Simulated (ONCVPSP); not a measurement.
# Building the ONCV potential for Sb (Z = 51) (LDA (Perdew-Wang 92), scalar-relativistic).

Input for ONCVPSP 4.0.1:

```
# ATOM AND REFERENCE CONFIGURATION
# atsym  z   nc   nv     iexc    psfile
  Sb 51.00    9    2  -001012      upf
#
#   n    l    f
    1    0    2.00
    2    0    2.00
    2    1    6.00
    3    0    2.00
    3    1    6.00
    3    2   10.00
    4    0    2.00
    4    1    6.00
    4    2   10.00
    5    0    1.75
    5    1    3.25
#
# PSEUDOPOTENTIAL AND OPTIMIZATION
# lmax
    2
#
#   l,   rc,      ep,       ncon, nbas, qcut
    0    1.80    0.00    5    8    4.70
    1    1.85    0.00    5    8    5.00
    2    1.60    0.03    4    9    6.30
#
# LOCAL POTENTIAL
# lloc, lpopt,  rc(5),   dvloc0
    2    5    1.60    0.00
#
# VANDERBILT-KLEINMAN-BYLANDER PROJECTORs
# l, nproj, debl
    0    1    1.90
    1    2    1.30
    2    0    3.80
#
# MODEL CORE CHARGE
# icmod, fcfact, rcfact
    1    0.70    0.00
#
# LOG DERIVATIVE ANALYSIS
# epsh1, epsh2, depsh
   -2.00    5.00    0.02
#
# OUTPUT GRID
# rlmax, drl
    6.00    0.01
#
# TEST CONFIGURATIONS
# ncnf
    4
# nvcnf
#   n    l    f
    2
    5    0    2.00
    5    1    3.00
#
    2
    5    0    2.00
    5    1    2.00
#
    2
    5    0    2.00
    5    1    1.00
#
    2
    5    0    2.00
    5    1    2.50
#
```

Command:

```bash
oncvpsp.x < Sb.dat > Sb.out
```

Resulting log (shortened: citation, most of the input echo, consistency checks and plot data are left out):

```
ONCVPSP  (Optimized Norm-Conservinng Vanderbilt PSeudopotential)
scalar-relativistic version 4.0.1

#   n    l    f        energy (Ha)
    1    0    2.00    -1.1124456E+03
    2    0    2.00    -1.6932727E+02
    2    1    6.00    -1.5210452E+02
    3    0    2.00    -3.3188687E+01
    3    1    6.00    -2.7574053E+01
    3    2   10.00    -1.8980700E+01
    4    0    2.00    -5.4707136E+00
    4    1    6.00    -3.7474778E+00
    4    2   10.00    -1.2462544E+00
    5    0    1.75    -4.8849584E-01
    5    1    3.25    -1.8885628E-01

Reference configufation results
  iterations    24
  all-electron total energy (Ha)   -6.47589299D+03

Begin loop to  construct optimized pseudo wave functions
and semi-local pseudopoentials for all angular momenta

Calculating optimized projector #   1

 for l=   0

    Fraction of norm inside rc  0.322834
    Optimizing pswf for qcut=   4.70 a_B^-1,  ecut=  11.04 Ha
    Residual kinetic energy error=  1.43D-03 Ha
 ERROR pspot:  first pseudo wave function has node,          program will stop
 ERROR pspot: try changing psp parameters for this l
```

The run stopped because the optimised pseudo-wave of the first projector has a node, so the radial equation cannot be inverted for a potential.

The run took about 0.31 s on one core of a shared server CPU.
